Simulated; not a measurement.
Reactions of CH7NO2Si (`N[SiH2]C(O)O`).

Isolated molecules relaxed with PBE0-D4/def2-TZVP; ΔE leaves out vibrations. CCSD(T)/CBS adds triple-zeta CCSD(T) − MP2 to the extrapolated MP2 energy (def2 sets, frozen cores). This one scheme is used for every species. DFT in def2-TZVPP. B3LYP here is the variant with VWN-RPA as its local correlation; programs differ in this. Each species was taken in one conformer, which may not be the lowest.

```tsv
reaction	ωB97X-V (kJ/mol)	B3LYP-D4 (kJ/mol)	CCSD(T)/CBS(def2) (kJ/mol)
`N[SiH2]C(O)O` + H₂ → `N[SiH2]CO` + H₂O	-62	-64	-72
`N[SiH2]C(O)O` + H₂ → `N[SiH3]` + `OCO`	-35	-33	-34
`N[SiH2]C(O)O` → `NC(O)O[SiH3]`	-32	-28	-28
`N[SiH2]C(O)O` + H–F → `N[SiH2]C(O)F` + H₂O	-5	-6	1
`N[SiH2]C(O)O` + SiH₄ → `OC(O)[SiH2][SiH3]` + NH₃	56	56	55
`N[SiH2]C(O)O` → `NC(O)O` + `[SiH2]`	297	288	290
`N[SiH2]C(O)O` + SiH₄ → `OC(O)[SiH3]` + `N[SiH3]`	17	18	17
`N[SiH2]C(O)O` + CH₄ → `C[SiH2]C(O)O` + NH₃	61	64	60
`N[SiH2]C(O)O` + `N[SiH](N)Cl` → `N[SiH2]N[SiH](N)Cl` + `OCO`	-90	-94	-94
`N[SiH2]C(O)O` → `OC(O)N[SiH3]`	13	17	17
```

Largest T1 diagnostic: 0.014, for `[SiH2]`.

Wall times of runs on species here: CCSD(T)/def2-TZVPP single point (20 runs), 0.1 s to 7.9 min each. They ran on 2 to 4 threads of various AMD EPYC, Arm Neoverse and Intel Xeon processors (where recorded), plus one NVIDIA H100 GPU for one of the runs. Some shared hosts and GPUs; development build.
